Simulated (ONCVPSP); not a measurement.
# Pseudopotential generation for Fm: ONCV, PBE, scalar-relativistic.

fermium, optimised norm-conserving Vanderbilt (ONCV), made with ONCVPSP 4.0.1 (PBE, scalar-relativistic). Core [Xe] 4f14 5d10, reference 5f12 6s2 6p6 (charge +2). Waves: 6s: rc 1.35 bohr, ncon 4, nbas 8, qcut 5.2 1/bohr, 2 projectors, debl 3.8 Ha; 6p: rc 1.65 bohr, ncon 5, nbas 8, qcut 5 1/bohr, 2 projectors, debl 3 Ha; d scattering state at 0.12 Ha: rc 1.35 bohr, ncon 3, nbas 7, qcut 7.1 1/bohr, local; 5f: rc 1.35 bohr, ncon 4, nbas 9, qcut 10.8 1/bohr, 2 projectors, debl 2 Ha. Local part: the d channel. Core correction: Teter function fitted to the true core (icmod 2), fcfact 0.7.

All-electron outer shells of the reference configuration (PBE, scalar-relativistic, ld1.x):

```tsv
shell	level (eV)	outermost node (bohr)	outermost maximum (bohr)
6p	-39.63	0.76	1.39
5f	-19.69	0.37	0.82
```

Calculated quality:

| Property | Result |
| --- | --- |
| Cutoffs needed | 82 Ha and 99 Ha (the cutoffs (Ha) at which the residual kinetic energy of the hardest occupied pseudo-wave falls to 1 and 0.1 mHa per electron) |
| Ghost test | no bound ghost flagged; no localised positive-energy state flagged |
| Largest excitation error | +62 meV (all-electron minus pseudo) for 5f11 6s2 6p6 7s2, out of 4 test configurations |
| rms error of d²Exc/dni dnj | 4.94 mHa without and 1.22 mHa with the model core |

Generation and tests took about 4.5 s on one core of a shared server CPU.
